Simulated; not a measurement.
All-electron atom: the francium ion Fr3+ in [Hg] 6p4.

Method: Dirac Kohn-Sham, PBE, spin-unpolarised, spherical densities, point nucleus; open shells are shared between the two j in proportion to 2j + 1; computed with a radial shooting solver on a logarithmic mesh with Libxc functionals.

Energy parts (hartree):
part                       energy
total                 -24326.6037
kinetic                29028.5310
electron-nucleus      -62056.7934
Hartree                 9133.7894
exchange-correlation    -432.1307

Orbitals (lengths in bohr, moments of r in powers of bohr):
| orbital | occ. | eigenvalue (hartree) | <r^4> |
|---|---|---|---|
| 1s1/2 | 2 | -3720.501 | 2.618e-07 |
| 2s1/2 | 2 | -680.7521 | 0.00003655 |
| 2p1/2 | 2 | -655.0903 | 0.00002126 |
| 2p3/2 | 4 | -548.1401 | 0.00003694 |
| 3s1/2 | 2 | -168.6626 | 0.001308 |
| 3p1/2 | 2 | -157.0568 | 0.001122 |
| 3p3/2 | 4 | -132.7874 | 0.001681 |
| 3d3/2 | 4 | -114.1014 | 0.001082 |
| 3d5/2 | 6 | -109.0467 | 0.001218 |
| 4s1/2 | 2 | -41.58115 | 0.02751 |
| 4p1/2 | 2 | -36.45250 | 0.02851 |
| 4p3/2 | 4 | -30.31285 | 0.04155 |
| 4d3/2 | 4 | -22.05666 | 0.04554 |
| 4d5/2 | 6 | -20.91488 | 0.05073 |
| 4f5/2 | 6 | -10.12292 | 0.06259 |
| 4f7/2 | 8 | -9.84288 | 0.06612 |
| 5s1/2 | 2 | -9.14282 | 0.5610 |
| 5p1/2 | 2 | -7.26186 | 0.7072 |
| 5p3/2 | 4 | -5.94535 | 1.053 |
| 5d3/2 | 4 | -3.23469 | 2.120 |
| 5d5/2 | 6 | -3.05090 | 2.405 |
| 6s1/2 | 2 | -2.00101 | 15.20 |
| 6p1/2 | 1.33333 | -1.50059 | 25.15 |
| 6p3/2 | 2.66667 | -1.29808 | 37.77 |

The highest occupied level is 6p3/2 at -35.323 eV. The density falls to 0.001 e/bohr^3 at r = 3.77 bohr. For comparison, the ionisation energy in NIST's Atomic Spectra Database is 39 eV (theoretical). In exact Kohn-Sham theory the highest level is minus the ionisation energy, but local and semilocal functionals leave it too shallow, through self-interaction and a potential that decays too fast; potentials with the right tail come closer.

Beside tabulated values, note that spin-unpolarised runs miss the spin-polarisation part of the exchange energy of open shells.

Timing: the calculation behind this took 0.26 s on one thread (processor not recorded).
